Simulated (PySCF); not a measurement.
Isomers of C7H10N2Si, mass 150.061 u with the commonest isotopes. Method: PBE0/pcSseg-1 in PySCF (dipole) on a GFN2-xTB geometry, gas phase. One conformer each, none proved a minimum here; rigid rotors.

**Question.** Order these by rotational constant B, largest first.
A. `[CH2:1]=[CH:2][c:3]1[n:4][n:5][cH:6][c:7]([CH3:8])[c:9]1[SiH3:10]` with C1–C2–C3–N4 0°
B. `[H]/[N:1]=[CH:2]\[c:3]1[cH:4][cH:5][cH:6][c:7]([NH:8][SiH3:9])[cH:10]1` with N1–C2–C3–C4 -179°, C6–C7–N8–Si9 180°
C. `[CH:1]#[C:2][CH2:3][NH:4][Si@H:5]1[CH2:6][C@H:7]([C:8]#[N:9])[CH2:10]1` with C2–C3–N4–Si5 157°, C3–N4–Si5–C6 -171°, N4–Si5–C6–C7 120°, Si5–C6–C7–C8 107°, C6–C7–C10–Si5 10°, N4–Si5–C10–C7 -117°
D. `[CH:1]#[C:2][CH2:3][Si@@H:4]1[CH2:5][C@H:6]([C:7]#[N:8])[CH2:9][NH:10]1` with C2–C3–Si4–C5 176°, C3–Si4–C5–C6 -102°, Si4–C5–C6–C7 86°, C5–C6–C9–N10 42°, C6–C9–N10–Si4 -33°
E. `[CH2:1]=[N:2][c:3]1[cH:4][cH:5][cH:6][cH:7][c:8]1[NH:9][SiH3:10]` with C1–N2–C3–C4 1°, C7–C8–N9–Si10 179°
F. `[H]/[N:1]=[CH:2]\[CH2:3][SiH2:4][c:5]1[cH:6][cH:7][cH:8][n:9][cH:10]1` with N1–C2–C3–Si4 -101°, C2–C3–Si4–C5 67°, C3–Si4–C5–C6 -62°

**Answer.** A (1134 MHz), E (991.2 MHz), B (810.9 MHz), F (755.9 MHz), D (732.5 MHz), C (444.7 MHz).

**Question.** Order these by dipole moment, smallest first.
A. `[CH2:1]=[CH:2][CH2:3][N:4]([SiH3:5])[C:6]1=[CH:7][C@H:8]1[C:9]#[N:10]` with C1–C2–C3–N4 -2°, C2–C3–N4–Si5 -91°, C3–N4–C6–C7 7°
B. `[CH:1]#[C:2][CH2:3][NH:4][Si@H:5]1[CH2:6][C@H:7]([C:8]#[N:9])[CH2:10]1` with C2–C3–N4–Si5 157°, C3–N4–Si5–C6 -171°, N4–Si5–C6–C7 120°, Si5–C6–C7–C8 107°, C6–C7–C10–Si5 10°, N4–Si5–C10–C7 -117°
C. `[CH:1]#[C:2][CH2:3][Si@@H:4]1[CH2:5][C@H:6]([C:7]#[N:8])[CH2:9][NH:10]1` with C2–C3–Si4–C5 176°, C3–Si4–C5–C6 -102°, Si4–C5–C6–C7 86°, C5–C6–C9–N10 42°, C6–C9–N10–Si4 -33°
D. `[H]/[N:1]=[CH:2]\[CH2:3][SiH2:4][c:5]1[cH:6][cH:7][cH:8][n:9][cH:10]1` with N1–C2–C3–Si4 -101°, C2–C3–Si4–C5 67°, C3–Si4–C5–C6 -62°
E. `[CH2:1]=[N:2][c:3]1[cH:4][cH:5][cH:6][cH:7][c:8]1[NH:9][SiH3:10]` with C1–N2–C3–C4 1°, C7–C8–N9–Si10 179°
F. `[CH2:1]=[CH:2][c:3]1[n:4][n:5][cH:6][c:7]([CH3:8])[c:9]1[SiH3:10]` with C1–C2–C3–N4 0°

**Answer.** D (1.40 D), E (2.41 D), F (3.77 D), C (4.07 D), B (4.92 D), A (5.47 D).

**Question.** Order these by radius of gyration √(Σ m r²/M), smallest first.
A. `[CH2:1]=[N:2][c:3]1[cH:4][cH:5][cH:6][cH:7][c:8]1[NH:9][SiH3:10]` with C1–N2–C3–C4 1°, C7–C8–N9–Si10 179°
B. `[H]/[N:1]=[CH:2]\[c:3]1[cH:4][cH:5][cH:6][c:7]([NH:8][SiH3:9])[cH:10]1` with N1–C2–C3–C4 -179°, C6–C7–N8–Si9 180°
C. `[H]/[N:1]=[CH:2]\[CH2:3][SiH2:4][c:5]1[cH:6][cH:7][cH:8][n:9][cH:10]1` with N1–C2–C3–Si4 -101°, C2–C3–Si4–C5 67°, C3–Si4–C5–C6 -62°
D. `[CH2:1]=[CH:2][c:3]1[n:4][n:5][cH:6][c:7]([CH3:8])[c:9]1[SiH3:10]` with C1–C2–C3–N4 0°
E. `[CH:1]#[C:2][CH2:3][NH:4][Si@H:5]1[CH2:6][C@H:7]([C:8]#[N:9])[CH2:10]1` with C2–C3–N4–Si5 157°, C3–N4–Si5–C6 -171°, N4–Si5–C6–C7 120°, Si5–C6–C7–C8 107°, C6–C7–C10–Si5 10°, N4–Si5–C10–C7 -117°
F. `[CH:1]#[C:2][CH2:3][Si@@H:4]1[CH2:5][C@H:6]([C:7]#[N:8])[CH2:9][NH:10]1` with C2–C3–Si4–C5 176°, C3–Si4–C5–C6 -102°, Si4–C5–C6–C7 86°, C5–C6–C9–N10 42°, C6–C9–N10–Si4 -33°

**Answer.** A (2.232 Å), D (2.288 Å), F (2.377 Å), C (2.421 Å), B (2.493 Å), E (2.828 Å).

```tsv
SMILES	point group	Ia (u·Å²)	Ib (u·Å²)	Ic (u·Å²)	κ	μa (D)	μb (D)	μc (D)
C=Cc1nncc(C)c1[SiH3]	Cs	344.15	445.83	780.92	0.18	2.64	2.70	0.00
C=Nc1ccccc1N[SiH3]	–	241.12	509.85	744.38	-0.56	1.83	1.57	0.01
[H]/N=C\C[SiH2]c1cccnc1	C1	247.23	668.57	843.84	-0.78	1.08	0.89	0.10
C#CCN[Si@H]1C[C@H](C#N)C1	C1	121.04	1136.50	1143.45	-1.00	4.75	0.04	1.28
C#CC[Si@@H]1C[C@H](C#N)CN1	C1	250.82	689.95	755.53	-0.91	0.40	4.02	0.45
C=CCN([SiH3])C1=C[C@H]1C#N	C1	270.33	661.37	814.15	-0.77	5.43	0.43	0.54
[H]/N=C\c1cccc(N[SiH3])c1	near Cs	312.52	623.26	929.96	-0.50	2.96	2.75	0.01
```

Timing: 7 timed runs behind this (PBE0/pcSseg-1 NMR shielding; inputs of 20 atoms) needed 42 s to 3.1 min of wall time each (median 75 s), on one thread of various Arm Neoverse and Intel Xeon processors (where recorded). Some hosts were shared with other jobs.
